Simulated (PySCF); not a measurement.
Choosing a molecule for a target property.

Species are written as SMILES; each is one conformer at its optimised geometry, gas phase (atoms past krypton carry core potentials, spin–orbit coupling is left out); the electronic structure was computed with PySCF and density fitting.

Dipoles, sizes and rotational constants follow the conformer. The torsions of the flexible species, by atom-mapped SMILES:
- `[CH2:1]=[C:2]([Cl:3])[O:4][CH3:5]`: C1–C2–O4–C5 133°
- `[CH3:1][O:2]/[CH:3]=[CH:4]\[Cl:5]`: C1–O2–C3–C4 0°

**Question.** Wanted: lowest singlet excitation between 4 eV and 6.2 eV (TDDFT wB97X-D/def2-SVPD) and electronic spatial extent ⟨r²⟩ about the centre of nuclear charge below 1000 bohr² (wB97X-D/def2-SVPD), at PBE0-D3(BJ)/def2-SVP geometries. Which candidate meets both?
A. `C=C(Cl)OC`
B. `C(=C/Cl)/OC`
C. `Cc1n[se]c(F)c1F`
D. `[CH2+]c1ccccc1C`

**Answer.** B. Computed values:
| species | lowest singlet excitation | electronic spatial extent ⟨r²⟩ about the centre of nuclear charge |
| --- | --- | --- |
| [CH2+]c1ccccc1C | 3.04 eV | 889 bohr² |
| Cc1n[se]c(F)c1F | 4.73 eV | 1238 bohr² |
| C(=C/Cl)/OC | 6.03 eV | 572 bohr² |
| C=C(Cl)OC | 6.43 eV | 537 bohr² |

**Question.** Wanted: HOMO energy below -9 eV (wB97X-D/def2-SVPD) and dipole moment above 1 D (wB97X-D/def2-SVPD), at PBE0-D3(BJ)/def2-SVP geometries. Which candidate meets both?
A. `[H][Sn]([H])([H])[C](F)(F)F`
B. `Cc1n[se]c(F)c1F`
C. `C=C(Cl)OC`
D. `CO/C=C\Cl`

**Answer.** A. Computed values:
| species | HOMO energy | dipole moment |
| --- | --- | --- |
| [H][Sn]([H])([H])[C](F)(F)F | -10.82 eV | 2.36 D |
| Cc1n[se]c(F)c1F | -9.09 eV | 0.39 D |
| C=C(Cl)OC | -8.95 eV | 1.45 D |
| CO/C=C\Cl | -8.47 eV | 0.78 D |

**Question.** Wanted: HOMO–LUMO gap above 9 eV (wB97X-D/def2-SVPD) and smallest rotational constant above 2.2 GHz (PBE0-D3(BJ)/def2-SVP), at PBE0-D3(BJ)/def2-SVP geometries. Which candidate meets both?
A. `[CH2+]C1=CC=CC=C1C`
B. `[H][Sn]([H])([H])[C](F)(F)F`
C. `C=C(Cl)OC`
D. `CO/C=C\Cl`

**Answer.** C. Computed values:
| species | HOMO–LUMO gap | smallest rotational constant |
| --- | --- | --- |
| [CH2+]C1=CC=CC=C1C | 7.19 eV | 1.334 GHz |
| CO/C=C\Cl | 10.62 eV | 2.036 GHz |
| C=C(Cl)OC | 10.73 eV | 2.305 GHz |
| [H][Sn]([H])([H])[C](F)(F)F | 12.01 eV | 1.421 GHz |

Wall times with 8 to 17 atoms in the input: PBE0-D3(BJ)/def2-SVP geometry optimisation (4 runs), 16 s to 1.8 min each; TDDFT wB97X-D/def2-SVPD (5 runs), 27 s to 2.1 min each. They ran on one thread (processor not recorded). The times give a sense of scale, and aren't a controlled comparison.
